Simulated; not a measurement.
`[NH2][In]([NH2])[Br]` + `Cc1ccccc1` → `[CH3][In]([NH2])[NH2]` + `Brc1ccccc1`  (formal exchange of groups at the In–Br bond)

Gas-phase electronic energies from the program, PBE0-D4/def2-TZVP geometries. CCSD(T)/CBS is the MP2 limit (def2-TZVPP, def2-QZVPP) plus CCSD(T) − MP2 in def2-TZVPP, frozen cores. DFT in def2-TZVPP. B3LYP here is the variant with VWN-RPA as its local correlation; programs differ in this. def2 core potentials past Kr. For Br, In outer-core shells are correlated without core-valence functions, which leaves a few kJ/mol of doubt a bond. Scalar relativity is left out up to krypton. One conformer a species, not always the lowest.

(1) Is it downhill or uphill in electronic energy at CCSD(T)/CBS, and by how much? (An estimate is asked.)

(2) What do these levels give: BLYP-D4, B3LYP-D4, B3LYP, BHLYP, CAM-B3LYP, LC-ωPBE, MP2/def2-SVP, CCSD/def2-SVP, HF/def2-TZVPP, SCS-MP2/def2-TZVPP, HF/def2-QZVPP, MP2/def2-QZVPP? (Estimate.)

(3) What do rigid-rotor, harmonic-oscillator terms from PBE0-D4/def2-TZVP frequencies (298.15 K, 1 bar) make of the CCSD(T)/CBS value? (An estimate is asked.)

Largest T1 diagnostic among the species: 0.013.

## Answers

(1) The calculation gave: Uphill: ΔE = +1.80 eV.

(2) The program gave: BLYP-D4 1.72, B3LYP-D4 1.81, B3LYP 1.82, BHLYP 1.96, CAM-B3LYP 1.84, LC-ωPBE 1.82, MP2/def2-SVP 2.03, CCSD/def2-SVP 2.06, HF/def2-TZVPP 2.15, SCS-MP2/def2-TZVPP 1.73, HF/def2-QZVPP 2.15, MP2/def2-QZVPP 1.73 eV.

(3) The program gave: ΔZPE = -0.09 eV, ΔH = +1.73 eV, ΔS = -1 J/(mol·K), ΔG = +1.73 eV. Modes under 50 cm⁻¹ make the entropy rough.

From PBE to PBE0 (25 % exact exchange), in def2-TZVPP and without D4, ΔE moves by +0.11 eV. Leaving LDA and LC-ωPBE aside and taking each functional with its dispersion term where it has one, the values, not all of them listed here, spread over 0.23 eV, from BLYP-D4 to BHLYP-D4.

Wall times of runs on species here (8 to 15 atoms): BLYP-D4/def2-TZVPP single point (4 runs), 1.1 to 9 s each on 2 to 4 threads, plus one NVIDIA H100 GPU for 2 of the runs; PBE0-D4/def2-TZVP vibrational analysis (4 runs), 78 s to 3.9 min each on 2 to 4 threads, plus one NVIDIA H100 GPU for 2 of the runs. The processor was AMD EPYC 7R13 (where recorded). Some hosts and some GPUs were shared, and the program was a development build.
